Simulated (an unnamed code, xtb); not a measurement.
## C2H8GeO3Si: 3 structures ranked

3 gas-phase structures of C2H8GeO3Si, from a drawn sample of its isomers (lower ones may exist). Each was relaxed with GFN2-xTB; where two conformers were screened, the lower at r2SCAN-D4/def2-SVP is listed:

A. `C[O][Ge@@H]1[CH2]O[SiH2][O]1`, a singlet
B. `[SiH3][O][Ge@@H]1[CH2]OC[O]1`, a singlet
C. `[SiH3][O][GeH]1[O]CC[O]1`, a singlet

Problem. Which do you expect lowest at r2SCAN-D4/def2-SVP, and how would the others follow?

Solution. Calculated order at r2SCAN-D4/def2-SVP: A (0.0), C (9.8), B (27.4) kcal/mol.

Energies above the lowest of each column, in kcal/mol; the last columns are at PBE0-D3(BJ)/def2-SVP geometries:

```json
{"structure": "A", "GFN2-xTB": "0.0", "HF/STO-3G": "6.1", "r2SCAN-D4/def2-SVP": "0.0", "PBE0-D3(BJ)/def2-SVP": "0.0", "CCSD(T)/def2-SVP + ΔMP2/def2-TZVPP": "0.0"}
{"structure": "C", "GFN2-xTB": "7.9", "HF/STO-3G": "0.0", "r2SCAN-D4/def2-SVP": "9.8", "PBE0-D3(BJ)/def2-SVP": "10.0", "CCSD(T)/def2-SVP + ΔMP2/def2-TZVPP": "11.7"}
{"structure": "B", "GFN2-xTB": "24.7", "HF/STO-3G": "18.4", "r2SCAN-D4/def2-SVP": "27.4", "PBE0-D3(BJ)/def2-SVP": "27.2", "CCSD(T)/def2-SVP + ΔMP2/def2-TZVPP": "32.0"}
```

CCSD(T)/def2-SVP + ΔMP2/def2-TZVPP puts A lowest; HF/STO-3G picks C. Flexible structures stand in one conformer each, not always the lowest. The ΔMP2 step shifts differences by up to 4.5 kcal/mol, which makes them less sure. ΔMP2 is the change of the MP2 energy from the smaller to the larger basis.

Programs: unnamed code, xtb 6.7.1.

Wall times with 15 atoms in the input: unnamed code (15 runs), 0.32 to 94 s each. They ran on 4 threads of Arm Neoverse V1. Each time covers all that its run computed. The hosts were shared, so the times are rough. The unnamed code was a development build.
